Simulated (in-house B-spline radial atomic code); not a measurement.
Whole-atom quantities along the 58-electron series, configuration 1s2 2s2 2p6 3s2 3p6 3d10 4s2 4p6 4d10 4f5/2(6) 4f7/2(6). Breit and QED terms are first order and not part of the total energy; the density at the nucleus is averaged over the nuclear charge. Computed with a B-spline radial code for spherical atoms: Dirac-Hartree-Fock, jj configuration that fills j = l - 1/2 first, finite nuclei.

| ion | Z | E/Z² (Eh) | Σ<r²> (bohr²) | n(0)/Z³ (bohr⁻³) | Lamb diamagnetic shielding (ppm) | repulsion over attraction | Breit energy (eV) | self-energy (eV) | vacuum polarisation (eV) |
| --- | --- | --- | --- | --- | --- | --- | --- | --- | --- |
| Re17+ | 75 | -2.9517 | 9.1267 | 3.3538 | 9633.38 | 0.13093 | 479.16 | 400.85 | -73.309 |
| Os18+ | 76 | ? | ? | ? | ? | ? | ? | ? | ? |
| Ir19+ | 77 | -2.987 | 8.1941 | 3.6317 | 10016.8 | 0.12803 | 525.12 | 444 | -83.583 |
| Pt20+ | 78 | -3.0046 | 7.7857 | 3.7801 | 10211.6 | 0.12659 | 549.29 | 467.02 | -89.202 |
| Au21+ | 79 | -3.022 | 7.4098 | 3.9403 | 10408.6 | 0.12516 | 574.29 | 491.05 | -95.175 |
| Hg22+ | 80 | -3.0394 | 7.0625 | 4.1041 | 10607.9 | 0.12373 | 600.12 | 516.15 | -101.51 |
| Tl23+ | 81 | -3.0568 | 6.7407 | 4.2821 | 10809.5 | 0.12231 | 626.82 | 542.36 | -108.25 |
| Pb24+ | 82 | ? | ? | ? | ? | ? | ? | ? | ? |
| Bi25+ | 83 | -3.0914 | 6.1631 | 4.6605 | 11220.5 | 0.11949 | 682.91 | 598.3 | -123.01 |
| Po26+ | 84 | -3.1086 | 5.903 | 4.858 | 11429.9 | 0.1181 | 712.33 | 628.12 | -131.08 |
| At27+ | 85 | -3.1258 | 5.6597 | 5.0942 | 11642.3 | 0.11671 | 742.73 | 659.26 | -139.71 |
| Rn28+ | 86 | -3.143 | 5.4316 | 5.2649 | 11857.1 | 0.11534 | 774.07 | 691.72 | -148.71 |
| Fr29+ | 87 | -3.1602 | 5.2174 | 5.513 | 12075.6 | 0.11397 | 806.46 | 725.64 | -158.43 |
| Ra30+ | 88 | ? | ? | ? | ? | ? | ? | ? | ? |
| Ac31+ | 89 | -3.1947 | 4.826 | 6.0738 | 12522.4 | 0.11126 | 874.4 | 798.08 | -179.81 |
| Th32+ | 90 | -3.2119 | 4.6469 | 6.3055 | 12750.5 | 0.10992 | 909.95 | 836.73 | -191.35 |
| Pa33+ | 91 | -3.2293 | 4.4776 | 6.674 | 12983.3 | 0.10858 | 946.72 | 877.15 | -203.96 |
| U34+ | 92 | -3.2466 | 4.3175 | 6.9046 | 13218.5 | 0.10727 | 984.54 | 919.37 | -216.94 |

Fill in the row of Os18+.

E/Z² (Eh): -2.9694; Σ<r²> (bohr²): 8.6392; n(0)/Z³ (bohr⁻³): 3.4829; Lamb diamagnetic shielding (ppm): 9824.05; repulsion over attraction: 0.12948; Breit energy (eV): 501.75; self-energy (eV): 421.96; vacuum polarisation (eV): -78.284.

Fill in the row of Pb24+.

E/Z² (Eh): -3.0741; Σ<r²> (bohr²): 6.4416; n(0)/Z³ (bohr⁻³): 4.4653; Lamb diamagnetic shielding (ppm): 11013.7; repulsion over attraction: 0.1209; Breit energy (eV): 654.41; self-energy (eV): 569.73; vacuum polarisation (eV): -115.41.

Fill in the row of Ra30+.

E/Z² (Eh): -3.1774; Σ<r²> (bohr²): 5.0159; n(0)/Z³ (bohr⁻³): 5.7647; Lamb diamagnetic shielding (ppm): 12297.1; repulsion over attraction: 0.11261; Breit energy (eV): 839.88; self-energy (eV): 761.06; vacuum polarisation (eV): -168.74.

With what power of Z does the column «vacuum polarisation (eV)» change over this range?

A fit of the logarithm of its size against log Z from Z = 75 to 92 has slope 5.31.

Cost: 18 timed runs behind this took 0.6 to 1 s of wall time each (median 0.86 s), on one thread (processor not recorded).
